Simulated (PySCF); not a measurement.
From one molecule to another.

First species: tert-butylbenzene, C₁₀H₁₄.
Bonds: C1–C2, C2–C3, C2–C4, C2–C5, C5–C6 (aromatic), C6–C7 (aromatic), C7–C8 (aromatic), C8–C9 (aromatic), C9–C10 (aromatic), C5–C10 (aromatic). Hydrogens: H11, H12, H13 on C1; H14, H15, H16 on C3; H17, H18, H19 on C4; H20 on C6; H21 on C7; H22 on C8; H23 on C9; H24 on C10.

Second species: C₇H₆O₂.
SMILES: `C=C=C=C(C=C)C(=O)O`

Levels: PBE0/pcSseg-1 for dipole moment, HOMO energy, LUMO energy and HOMO–LUMO gap; GFN2-xTB for rotational constant A and rotational constant C. Geometries: GFN2-xTB. All species are isolated and taken at one optimised geometry, non-relativistic unless stated; the electronic structure was computed with PySCF and density fitting.

The conformers computed, where there is a choice (atom-mapped SMILES and torsion angles):
- `[CH3:1][C:2]([CH3:3])([CH3:4])[c:5]1[cH:6][cH:7][cH:8][cH:9][cH:10]1`: C1–C2–C5–C6 -120°
- `[CH2:1]=[C:2]=[C:3]=[C:4]([CH:5]=[CH2:6])[C:7](=[O:8])[OH:9]`: C3–C4–C5–C6 179°, C3–C4–C7–O8 -178°, H–O9–C7–C4 180°

| property | column X | column Y |
| --- | --- | --- |
| dipole moment | 0.42 D | 2.30 D |
| HOMO energy | -6.99 eV | -6.77 eV |
| LUMO energy | -0.09 eV | -2.68 eV |
| HOMO–LUMO gap | 6.90 eV | 4.09 eV |
| rotational constant A | 2.586 GHz | 2.603 GHz |
| rotational constant C | 0.829 GHz | 0.784 GHz |

**Question.** Which column belongs to which species?

**Answer.** Column X is the first species and column Y the second. The first has 24 atoms and 74 electrons, the second 15 and 64.

**Question.** How does each property change from the first species to the second?

**Answer.** dipole moment +1.88 D; HOMO energy +0.22 eV; LUMO energy -2.59 eV; HOMO–LUMO gap -2.81 eV; rotational constant A +0.017 GHz; rotational constant C -0.045 GHz.

On the first: A dipole of 0.42 D is allowed in Cs, and pure rotational transitions are dipole-allowed. In atomic units the dipole is 0.17 e·bohr (1 au = 2.5417 D).

On the second: The dipole matches unit charges of opposite sign 0.48 Å apart (1 e·Å = 4.8032 D).

Of two timed runs behind this (PBE0/pcSseg-1 NMR shielding; inputs of 15 to 24 atoms), the shorter needed 20 s of wall time and the longer 1.7 min, on one thread (processor not recorded).
